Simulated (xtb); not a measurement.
aluminum atom (Al), doublet (GFN-xTB shapes and energies of metal compounds can be far from the true ones).

The xtb input:
```
$ xtb mol.xyz --gfn 2 --uhf 1 --alpb dmf --json

# file mol.xyz
1

Al     0.00000000     0.00000000     0.00000000
```

Problem. What total energy, solvation term included, does GFN2-xTB with ALPB(dmf) in xtb 6.7.1 give, with the p electron spread evenly over the three p orbitals?

Solution. -0.908947 Ha
